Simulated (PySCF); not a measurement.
Molecule: SMILES N(C=C)([SiH3])[SiH3], C₂H₉NSi₂.

Bonds (- single, = double, # triple, : aromatic): C1=C2, C2-N3, N3-Si4, N3-Si5. C1 carries H6, H7; C2 carries H8; Si4 carries H9, H10, H11; Si5 carries H12, H13, H14. H7 is cis to N3; H6 is trans to N3.

Frames of a GFN2-xTB Langevin trajectory at 300 K; GIAO PBE0/pcSseg-1 shieldings in PySCF, gas phase, non-relativistic; equivalent atoms averaged within each frame.

Referencing at the same level of theory: 13C (186.93 ppm) and 29Si (349.16 ppm) and 1H (31.72 ppm) vs TMS; 15N (267.73 ppm) vs NH3. The references are static minima.

How do the shifts (ppm) fluctuate along the trajectory?

## Answers


```tsv
time (fs)	C2	C1	N3	Si4/Si5	H8	H6	H9/H10/H11/H12/H13/H14	H7
optimised geometry	147.5	94.8	53.0	-50.4	6.46	4.49	4.71	4.27
250	148.7	102.0	45.5	-48.0	6.50	5.63	5.18	5.04
425	153.1	100.4	60.4	-47.9	6.15	4.01	5.10	4.21
625	138.8	94.8	44.4	-50.4	6.20	3.89	4.84	4.60
800	153.2	99.4	64.3	-50.8	6.77	5.20	5.05	4.51
1000	155.4	89.7	62.5	-47.1	6.97	4.22	4.70	3.87
mean of frames	149.9	97.3	55.4	-48.8	6.52	4.59	4.97	4.44
standard deviation	6.6	5.0	9.7	1.7	0.36	0.78	0.20	0.44
```

5 frames give an uncertainty of the mean of about the standard deviation over 2.2 at best, since frames this close in time may not be independent; classical motion lacks zero-point vibration, and the reference would need the same averaging.

Run times: 5 timed runs behind this (PBE0/pcSseg-1 NMR shielding; inputs of 14 atoms) took 6.5 to 16 s of wall time each (median 6.8 s), on one thread of AMD EPYC 9R45 or Arm Neoverse V1. The hosts were shared with other jobs.
